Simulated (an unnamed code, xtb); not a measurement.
One start relaxed at several levels (xtb for GFN2-xTB, else the unnamed code in def2-TZVP; the unnamed code runs restricted): SiCF4, start arrangement: two intended bridges, folded.

```xyz
6

Si    -0.0521    -0.8010    -0.5930
C      0.5709     0.5196     0.7970
F     -0.5712    -1.9015    -1.7514
F      0.9819     1.3908     1.7140
F      0.1798     0.9692    -0.9168
F     -1.1095    -0.1771     0.7501
```
Charge 0, spin multiplicity 1.

Bonds are judged by distance (1.2 times the sum of covalent radii, 1.32 for bridging hydrogen, 1.5 where pieces are held stiffly; atoms across a flat four-ring of two O, N, S or halogen bridges, and doubly bridged s-block atoms, are not joined).

| level | first stationary point | lowering from it (kcal/mol) | final structure | point group | C–F bonds (Å) | F–Si bonds (Å) | lowest mode (cm⁻¹) | rough cost (core-s, shared machine) |
|---|---|---|---|---|---|---|---|---|
| GFN2-xTB | minimum | 0.0 | network as at the start; three-dimensional, 5 bonds (1 C with 2 neighbours, 4 F with 1 neighbour, 1 Si with 4 neighbours) F[C][Si](F)(F)F | Cs | 1.297 | 1.583 to 1.588 | 60 | - |
| PBE-D3(BJ) | very flat minimum (lowest mode 14 cm⁻¹; its symmetry is not resolved) | 0.0 | (withheld) | (withheld) | (withheld) | (withheld) | 14 | 300 |

Question: Estimate the withheld PBE-D3(BJ) entries.

Answer: 
- PBE-D3(BJ), final structure: complex of F2Si + CF2 (closest contact F···F 3.3 Å)
- PBE-D3(BJ), point group: C1
- PBE-D3(BJ), C–F bonds (Å): 1.311 to 1.328
- PBE-D3(BJ), F–Si bonds (Å): 1.625 to 1.626

GFN2-xTB: Another start of this set ends 4.56 kcal/mol lower at this level (FC(F)=[Si](F)F; Cs).
GFN2-xTB: The multiplicity was held at 1; other spin states were not compared, and one may lie lower.
PBE-D3(BJ): Another start of this set ends 33.1 kcal/mol lower at this level (F[C][Si](F)(F)F; Cs).
PBE-D3(BJ): Distances between the pieces and their soft modes are only loosely converged.
